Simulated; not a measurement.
Geometry (Å), basis def2-TZVPP:
```xyz
4

Sn     0.00063     0.00085     0.36831
F      1.47720    -0.88397    -0.68256
F      0.02383     1.71992    -0.68608
F     -1.50452    -0.84067    -0.67756
```

Output of a run of the program:

```
Functional definition: PBE
integrals: 0.13 GiB planned
1097 factors; integrals over basis functions are off by at most 9.0e-4 eV
mean field: 0.71 GiB planned
mean field evaluation 1: about -13983.7076 eV, gradient 1.5e1 eV
mean field evaluation 2: about -13983.7040 eV, gradient 1.5e1 eV
mean field evaluation 4: about -13984.0146 eV, gradient 1.5e0 eV
mean field evaluation 8: about -13984.0173 eV, gradient 2.0e-2 eV
mean field evaluation 16: about -13984.0173 eV, gradient 8.8e-6 eV
mean field -13984.01732141 eV, -513.9031578545 hartree, gradient 8.8e-6 eV, S^2 0.000000; 0 other end points of the search recorded, 0 dependent functions left out
12 core orbitals not correlated, not the lowest: weight in the atoms' cores, before any rotation towards them, 0.766 or more for the frozen orbitals, at most 0.231 for the correlated occupied ones
reference -13929.98026125 eV, -511.9173325211 hartree; 13, 13 occupied and 118, 118 virtual orbitals, 1097 factors
Total energy: -13965.28237629 eV, -513.2146613202 hartree
```

Question: Write an input that produces this run.

Answer: One answer among several that fit: 
Input:
```yaml
crystal:
  periodic: [false, false, false]
  atoms:
    - {symbol: Sn, position_ang: [0.00062971, 0.00084951, 0.36831415]}
    - {symbol: F, position_ang: [1.47719731, -0.88396890, -0.68255558]}
    - {symbol: F, position_ang: [0.02382513, 1.71992043, -0.68607658]}
    - {symbol: F, position_ang: [-1.50452083, -0.84067105, -0.67755757]}
basis:
  gaussian:
    orbitals: def2-TZVPP
hamiltonian:
  xc: pbe
total_charge: -1
magnetization: {spin_polarized: false}
correlation: {method: rpa, electrons: outside_noble_gas}
```
